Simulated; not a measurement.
A made-up structure of C₃H₃B, closed shell:

```xyz
7
angstrom
B -2.2263 -0.1992 0.2459
C -0.8848 -0.0789 0.0978
C 0.3803 0.0341 -0.0420
C 1.6732 0.1497 -0.1848
H -3.3861 -0.3031 0.3740
H 2.1349 0.0416 -1.1595
H 0.5804 -0.1761 0.9775
```

It is relaxed with PBE-D4/def2-SVP and then PBE0-D4/def2-TZVP. Atoms count as bonded within 1.22 times the sum of their covalent radii (H–H: 0.88 Å). The end point is not checked to be a true minimum.

(1) Does its bonding change? (A judgement: the text doesn't fix the answer.)

## Answers

(1) The calculation gives: Yes. Formed: C4–H7; broken: C3–H7.

Where it ends: The first stage lowers the energy by 3.78 eV in 14 steps. It ends as C₃H₃B ([BH][C][C][CH2]):
```json
{"atom": "B1", "x (Å)": "-2.4914", "y (Å)": "-0.1145", "z (Å)": "0.1748"}
{"atom": "C2", "x (Å)": "-1.1390", "y (Å)": "-0.0908", "z (Å)": "0.0949"}
{"atom": "C3", "x (Å)": "0.1365", "y (Å)": "-0.0692", "z (Å)": "0.0211"}
{"atom": "C4", "x (Å)": "1.4400", "y (Å)": "-0.0471", "z (Å)": "-0.0541"}
{"atom": "H5", "x (Å)": "-3.6606", "y (Å)": "-0.1348", "z (Å)": "0.2441"}
{"atom": "H6", "x (Å)": "1.9372", "y (Å)": "0.2071", "z (Å)": "-0.9832"}
{"atom": "H7", "x (Å)": "2.0488", "y (Å)": "-0.2826", "z (Å)": "0.8113"}
```

Labels in which every atom is bracketed show which atoms are joined, not bond orders.

For scale, one of the runs: PBE0-D4/def2-TZVP relaxation, 142 basis functions, launched by `dft run in.yaml --threads 2 --pin off --events-out ev --progress --plain --max-ram 4352MiB`. Hardware: 2 CPU threads of an Arm Neoverse V2, shared host. Wall time about 10 s.
